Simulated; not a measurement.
Reactions of `[CH3][GaH][CH2]F`.

Computed with an electronic-structure code on PBE0-D4/def2-TZVP structures; ΔE is electronic, products minus reactants. CCSD(T)/CBS is the MP2 limit (def2-TZVPP, def2-QZVPP) plus CCSD(T) − MP2 in def2-TZVPP, frozen cores. This one scheme is used for every species. For Ga outer-core shells are correlated without core-valence functions, which leaves a few kJ/mol of doubt a bond. Scalar relativity is left out up to krypton. Each species was taken in one conformer, which may not be the lowest. Close contacts that the SMILES don't draw, and that count in the energies: S···Ga 2.67 Å in `[CH3][GaH][CH2]S`.

```tsv
reaction	HF/CBS(def2) (eV)
`[CH3][GaH][CH2]F` + H₂S → `[CH3][GaH][CH2]S` + H–F	-0.32
`[CH3][GaH][CH2]F` + H–F → `[CH3][GaH][F]` + fluoromethane	-1.67
`[CH3][GaH][CH2]F` + `CBS` → `CBSCF` + `[CH3][GaH2]`	0.15
`[CH3][GaH][CH2]F` + `O[SiH2]O` → `O[SiH2]OCF` + `[CH3][GaH2]`	0.07
`[CH3][GaH][CH2]F` + `N=C=O` → `[CH3][GaH][N]=C=O` + fluoromethane	-1.61
`[CH3][GaH][CH2]F` + H₂ → `[CH3][GaH2]` + fluoromethane	-0.77
`[CH3][GaH][CH2]F` + NH₃ → `[CH3][GaH][NH2]` + fluoromethane	-0.94
```

Task: Give the CCSD(T)/CBS values in the same order. (Estimate.)

Result: Computed: -0.76, -1.32, 0.22, 0.34, -1.31, -0.42, -0.85 eV.

Largest T1 diagnostic: 0.018, for `N=C=O`.

Wall-clock times of runs on species here (2 to 11 atoms): PBE0-D4/def2-TZVPP single point (16 runs), 0.05 to 3.9 s each; PBE0-D4/def2-TZVP vibrational analysis (13 runs), 0.15 s to 2.6 min each. They ran on 2 to 4 threads of various AMD EPYC, Arm Neoverse and Intel Xeon processors (where recorded). Some hosts were shared, and the program was a development build.
